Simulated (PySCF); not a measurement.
(3Z)-4-fluoropenta-1,3-diene (C5H7F), SMILES C=C/C=C(/C)F. Heavy atoms are numbered as in [CH2:1]=[CH:2]/[CH:3]=[C:4](/[CH3:5])[F:6]. Hydrogens are named by the atom that carries them.

Geometry optimised at PBE0-D3(BJ)/def2-SVP. One conformer was computed; it need not be the lowest.

All values below come from ωB97X/def2-TZVP (PySCF).

ESP charges are fitted to the potential on shells at 1.4 to 2.0 van der Waals radii. Atomic charges (e), one atom of each kind:

```
atom      ESP fit    IAO  Löwdin  meta-Löwdin  Mulliken
--------  -------  -----  ------  -----------  --------
C1 (CH2)    -0.54  -0.32   -0.21        -0.26     -0.30
C2 (CH)      0.04  -0.13   -0.19        -0.09       [?]
C3 (CH)     -0.43  -0.22   -0.17        -0.19       [?]
C4           0.47   0.32   -0.31         0.31      0.26
C5 (CH3)    -0.74  -0.43   -0.26        -0.35       [?]
F6          -0.20  -0.29    0.19        -0.28       [?]
H on C1      0.22   0.14    0.12         0.11      0.12
H on C2      0.13   0.15    0.15         0.12      0.14
H on C3      0.21   0.15    0.16         0.12      0.13
H on C5      0.22   0.16    0.14         0.13       [?]
```

**Question.** Some entries are withheld; supply them. (The exact figures need the calculation; the answer reports its results.)

**Answer.** 
- C2 (CH), Mulliken: -0.09
- C3 (CH), Mulliken: -0.23
- C5 (CH3), Mulliken: -0.35
- F6, Mulliken: -0.21
- H on C5, Mulliken: 0.14

**Question.** Give the Mayer and Wiberg (Löwdin basis) orders of the bonds. (The exact figures need the calculation; the answer reports its results.)

**Answer.** 
```csv
bond,Mayer,Wiberg
C1–C2,1.85,2.12
C2–C3,1.07,1.30
C3–C4,1.84,1.89
C4–C5,0.97,1.29
C4–F6,1.03,1.69
```
